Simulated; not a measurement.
Pu LXXXIV, 11 electrons, occupied as [Ne] 3s1. Method: non-relativistic Kohn-Sham, LDA (Slater exchange, Perdew-Wang correlation), spin-unpolarised, spherical densities, point nucleus; relativity is left out, which matters for an element this heavy; computed with a radial shooting solver on a logarithmic mesh with Libxc functionals. Some entries of the table are withheld. Estimate them.

orbital,occ.,eigenvalue (hartree),<1/r> (bohr^-1),<r> (bohr)
1s,2,-4160.390,93.44,(1)
2s,2,-956.4916,22.52,0.06629
2p,6,-939.6777,22.51,0.05581
3s,1,-409.6086,9.717,0.1531
3p,0,-403.5840,9.678,0.1435
4s,0,-226.1970,(2),0.2758

Answer. 
(1) 1s <r> (bohr): 0.01608
(2) 4s <1/r> (bohr^-1): 5.398

Cost: the calculation behind this took 0.05 s (wall time) on one thread (processor not recorded).
